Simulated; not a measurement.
Atom: palladium atom, Pd (charge 0, singlet).

Quantity: electron affinity (to the doublet state of charge -1; a negative value means that the extra electron is unbound and the number depends on the basis; each state is the SCF solution reached for its spin), in eV. Cores are frozen in MP2, double hybrids, RPA and coupled cluster. Open shells: UHF or UKS. Spin-orbit coupling is left out. The frozen core is the preceding noble-gas configuration, with the filled d and f shells of earlier blocks. Past Kr the def2 sets carry scalar-relativistic core potentials. Only the aug- sets hold the full diffuse shells that anions need, so the other rows hang on the basis. 

```tsv
level	program	electron affinity (eV)
SVWN5/def2-TZVPD	unnamed code	0.84
PBE/def2-TZVPD	unnamed code	0.62
r2SCAN/def2-TZVPD	unnamed code	0.55
B3LYP/def2-TZVPD	unnamed code	0.49
PBE0/def2-TZVPD	unnamed code	0.25
BHLYP/def2-TZVPD	unnamed code	0.17
wB97M-V/def2-TZVPD	unnamed code	-0.04
wB97X-V/def2-TZVPD	unnamed code	-0.08
MP2/def2-QZVPPD	unnamed code	0.22
SCS-MP2/def2-QZVPPD	unnamed code	0.10
CCSD/def2-SVPD	unnamed code	0.14
CCSD(T)/def2-TZVPPD	unnamed code	0.06
```

The program is an electronic-structure code.
